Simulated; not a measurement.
A nudged elastic band was laid between two geometries of GeH$_{3}$Se (5 atoms, charge 1, multiplicity 1).

These are results of UKS PBE0-D4/def2-SVP, not measurements.

- movable images: 7
- climbing image: yes
- spring: 5.0 eV/Å²
- optimiser: quadratic models (default)
- start path: through a guess of the saddle point
- force threshold: 0.03 eV/Å
- iteration limit: 60
- end points: relaxed

Initial state:

```xyz
5
Properties=species:S:1:pos:R:3
Ge -0.471 -0.469 -0.138
Se 0.709 1.393 -0.508
H -0.213 -1.322 1.099
H -1.524 -0.816 -1.182
H 1.499 1.214 0.728
```

Final state:

```xyz
5
Properties=species:S:1:pos:R:3
Ge -0.821 -1.457 0.482
Se -0.221 0.971 -0.282
H 0.069 -1.096 1.751
H -0.274 0.747 -1.739
H 1.247 0.836 -0.212
```

Question: Which bonds break or form, and what moves?

Answer: Bonds broken: Ge1–H4. Bonds formed: Se2–H4.

Question: What energy profile does the band end with?

Answer: It converged. The highest image is number 3 of 0 to 8, 2.10 eV above the first end and 1.62 eV above the last; the last end lies 0.48 eV above the first. A vibrational analysis at the climbing image gives one clearly imaginary mode, 1056i cm⁻¹: a first-order saddle point. The orbitals stay closed-shell, which can raise the energy where a bond breaks towards radicals; this wasn't checked here. Limits of this set-up: the dipole of an ion depends on the origin.

```csv
image,path coordinate (Å),energy (eV),Ge1–H4 (Å),Se2–H4 (Å)
0,0.00,0.00,1.52,3.21
1,0.52,0.31,1.51,2.88
2,1.04,1.33,1.52,2.44
3,1.56,2.10,1.65,1.97
4,2.00,1.44,1.97,1.62
5,2.44,0.78,2.46,1.49
6,2.88,0.57,2.93,1.48
7,3.32,0.51,3.10,1.48
8,3.76,0.48,3.18,1.48
```

Question: What is the geometry of the highest image?

Answer: 
```xyz
5
Properties=species:S:1:pos:R:3:forces:R:3
Ge -1.036 -0.716 0.218 0.00 0.01 0.01
Se 0.193 1.258 -0.380 -0.01 -0.02 0.00
H 0.003 -1.334 1.194 0.00 -0.01 0.00
H -0.662 -0.251 -1.320 0.00 0.00 -0.02
H 1.502 1.042 0.287 0.00 0.01 0.00
```

Question: What are the harmonic wavenumbers there?

Answer: 1056i, 273, 463, 505, 671, 848, 1653, 2088, 2387 cm⁻¹.

Time of the run: 93 s on 2 threads of AMD EPYC 9R45 96-Core Processor (Zen 5), on a shared host, peak memory 0.29 GiB.
